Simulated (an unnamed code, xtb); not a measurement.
One start relaxed at several levels (xtb for GFN2-xTB, else the unnamed code in def2-TZVPD; correlated levels with the program's default frozen cores; the unnamed code runs restricted): [CH(CH3)2]−, start shape: T-shaped, trans C/H.

```xyz
10

C      0.2212    -0.1246     0.8839
H      0.5426     0.5567     1.6011
C     -0.2354    -1.0925    -0.1349
H     -0.4021    -0.5750    -1.0796
H      0.5242    -1.8621    -0.2720
H     -1.1657    -1.5555     0.1941
C      0.1432     0.9625    -0.1139
H      0.4415     1.9032     0.3488
H      0.8102     0.7403    -0.9469
H     -0.8797     1.0469    -0.4808
```
Charge -1, spin multiplicity 1.

MP2 started from a stationary point reached with PBE0-D3(BJ)/def2-TZVPD. The start has about Cs symmetry, which a relaxation tends to keep; saddle points are then followed down their imaginary modes, and whether a run stops on one can hang on numerical noise. Bonds are judged by distance (1.2 times the sum of covalent radii, 1.32 for bridging hydrogen, 1.5 where pieces are held stiffly; atoms across a flat four-ring of two O, N, S or halogen bridges, and doubly bridged s-block atoms, are not joined).

```
level                    first stationary point  lowering from it (kcal/mol)                                final structure  point group  C–C bonds (Å)   C–H bonds (Å)  lowest mode (cm⁻¹)  rough cost (core-s, shared machine)
-----------  ----------------------------------  ---------------------------  ---------------------------------------------  -----------  -------------  --------------  ------------------  -----------------------------------
GFN2-xTB                                minimum                          0.0  same bonds, pyramidal, angles summing to 319°           Cs          1.528  1.099 to 1.135                 244                                    -
PBE0-D3(BJ)  saddle of order 2, 666i, 286i cm⁻¹                         10.3  same bonds, pyramidal, angles summing to 327°           Cs          1.504  1.098 to 1.136                 273                                  200
MP2          saddle of order 2, 710i, 296i cm⁻¹                         11.8                                            ___           Cs            ___             ___                 ___       600 (from a pre-relaxed start)
```

Q: Estimate the withheld MP2 entries.

A: 
- MP2, final structure: same bonds, pyramidal, angles summing to 325°
- MP2, C–C bonds (Å): 1.515
- MP2, C–H bonds (Å): 1.098 to 1.130
- MP2, lowest mode (cm⁻¹): 284
